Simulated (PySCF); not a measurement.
PySCF 2.14 output of an unrestricted PBE0 calculation on a single atom or ion in aug-cc-pVTZ-PP with one added diffuse shell each of d, f type with ECP60MDF (6s5p5d3f, 67 functions), with scalar relativity through the core potential:

```
SCF conv_tol = 1e-09
number electrons alpha = 14  beta = 11
    C. Adamo and V. Barone.,  J. Chem. Phys. 110, 6158 (1999)
    M. Ernzerhof and G. E. Scuseria.,  J. Chem. Phys. 110, 5029 (1999)
cycle= 1 E= -262.249586571675  delta_E= -0.0076  |g|= 0.0167  |ddm|= 0.947
cycle= 2 E= -262.249866972447  delta_E= -0.00028  |g|= 0.00929  |ddm|= 0.129
cycle= 3 E= -262.24992416467  delta_E= -5.72e-05  |g|= 0.00197  |ddm|= 0.0712
cycle= 4 E= -262.249945415683  delta_E= -2.13e-05  |g|= 0.000716  |ddm|= 0.0446
cycle= 5 E= -262.249951157467  delta_E= -5.74e-06  |g|= 0.000197  |ddm|= 0.0217
cycle= 6 E= -262.249951618238  delta_E= -4.61e-07  |g|= 1.48e-05  |ddm|= 0.00581
cycle= 7 E= -262.249951619727  delta_E= -1.49e-09  |g|= 1.46e-06  |ddm|= 0.00061
cycle= 8 E= -262.249951619734  delta_E= -6.31e-12  |g|= 1.61e-07  |ddm|= 9.42e-05
converged SCF energy = -262.249951619734  <S^2> = 3.7531597  2S+1 = 4.0015795
```

The run itself started from symmetry-adapted Hartree-Fock orbitals and held the occupation by maximum overlap, on a logarithmic radial grid, so the iterations belong to that start.

Question: Which element, charge and spin multiplicity is this?

Answer: At (astatine, neutral), multiplicity 4; the state was [Xe] 4f14 5d10 6s2 6p4 7s1, high-spin 4P determinant (an excited configuration).

Energies and moments cover only the electrons outside the core potential. Spin-orbit coupling is strong in this species (close to jj coupling), so the high-spin LS determinant is a model state, not a physical level. The outer electron is Rydberg-like, and this basis confines it to a smaller radius and binds it less than a complete one would.
